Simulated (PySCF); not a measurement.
Structure problem from calculated spectra and properties.

Formula: C3H7FSi.

| Quantity | Value |
| --- | --- |
| UV, first state | lowest singlet excitation: 6.60 eV (188 nm, f = 0.338) [TDDFT CAM-B3LYP/def2-SVPD] |
| Valence photoelectron | vertical ionisation energy: 9.76 eV [ΔSCF CAM-B3LYP/def2-SVPD] |
| 13C NMR | chemical shifts (computed TMS as zero) by class: 150.6 (1 C), 120.0 (1 C), 97.0 (1 C) ppm [GIAO PBE/pcSseg-2] |
| Rotational structure | rotational constants A, B, C: 5.119, 2.808, 1.989 GHz [PBE0-D3(BJ)/def2-SVP] |
| NMR, other nuclei | isotropic shieldings of nuclei other than C and H, by class: 390 (1 F), 393 (1 Si) ppm [GIAO PBE/pcSseg-2] |
| 1H NMR | chemical shifts (computed TMS as zero) by class: 6.49 (1 H), 5.46 (1 H), 5.31 (1 H), 5.24 (1 H), 3.98 (3 H) ppm [GIAO PBE/pcSseg-2] |
| Polarisability | 67.4 au [CAM-B3LYP/def2-SVPD] |
| XPS | Si2p3/2 106.9, C1s 290.5, C1s 291.0, C1s 292.6, F1s 692.1, Si1s 1846.6 eV [ΔSCF SCAN, pcX-2 on the ionised atom, pcseg-1 elsewhere, spin-free X2C, 2p3/2 from a spin–orbit splitting computed afterwards within the 2p shell] |
| Triplet | lowest triplet excitation (Tamm–Dancoff): 4.16 eV [TDA CAM-B3LYP/def2-SVPD] |
| Dipole | 1.76 D [CAM-B3LYP/def2-SVPD] |

The electronic properties come from PySCF, for the isolated species, density fitting. Levels stand in brackets. The structure is a single PBE0-D3(BJ)/def2-SVP conformer in the gas phase; no vibrational or solvent corrections. NMR values are class means; diastereotopic atoms form classes of their own.

Question: Propose a structure and show how it fits.

Answer: Numbering: `[CH2:1]=[CH:2][C@H:3]([F:4])[SiH3:5]`. Its formula, C3H7FSi, gives 1 degree of unsaturation: 0 rings and 1 π bond in the structure found. 3 carbons fall into 3 classes; from least to most shielded: alkene CH carbon [C2] (150.6 ppm), terminal =CH2 carbon [C1] (120.0 ppm), sp3 C–F carbon [C3] (97.0 ppm). Hydrogen classes from least to most shielded: 1 H on an alkene CH carbon, C2 (6.49 ppm), 1 H on an sp3 C–F carbon, C3 (5.46 ppm), 1 H on a terminal =CH2 carbon, C1 (5.31 ppm), 1 H on a terminal =CH2 carbon, C1 (5.24 ppm), 3 H on an SiH3 silicon, Si5 (3.98 ppm). The other shieldings belong to: 390 ppm, alkyl fluorine [F4]; 393 ppm, SiH3 silicon [Si5]. The core levels belong to: Si2p3/2 106.9 eV, SiH3 silicon [Si5]; C1s 290.5 eV, terminal =CH2 carbon [C1]; C1s 291.0 eV, alkene CH carbon [C2]; C1s 292.6 eV, sp3 C–F carbon [C3]; F1s 692.1 eV, alkyl fluorine [F4]; Si1s 1846.6 eV, SiH3 silicon [Si5]. The hole state at 291.0 eV has ⟨S²⟩ = 0.83 against 0.75, so that value is less sure. The first electron is taken from the HOMO, whose largest Löwdin shares are 0.31 on the terminal =CH2 carbon, 0.26 on the alkene CH carbon, 0.14 on the sp3 C–F carbon and 0.10 on the SiH3 silicon. The optimised geometry has point group C1 and is an asymmetric top. Structure: `C=C[C@H](F)[SiH3]`. Computed isomers that give other values at the same levels: `F[SiH]1CCC1` (13C chemical shifts (computed TMS as zero) by class: 24.3 (2 C), 14.3 (1 C) ppm); `F[C@H]1CC[SiH2]1` (13C chemical shifts (computed TMS as zero) by class: 91.4 (1 C), 37.4 (1 C), -1.3 (1 C) ppm); `C[C@@H]1[SiH2][C@@H]1F` (13C chemical shifts (computed TMS as zero) by class: 84.8 (1 C), 14.4 (1 C), 11.5 (1 C) ppm). The assignments are read from this structure; whether some other isomer fits the data as well wasn't checked. The mirror image fits equally.

Shape of the structure used: `[CH2:1]=[CH:2][C@H:3]([F:4])[SiH3:5]`: C1–C2–C3–F4 -142°.

Timing: 7 timed runs behind this (inputs of 12 atoms) needed 30 to 48 s of wall time each (median 45 s), on one thread (processor not recorded). For example: PBE0-D3(BJ)/def2-SVP geometry optimisation, 30 s; TDDFT CAM-B3LYP/def2-SVPD, 35 s; PBE/pcSseg-2 NMR shielding (4 runs), 36 to 48 s each. This isn't a like-for-like benchmark.
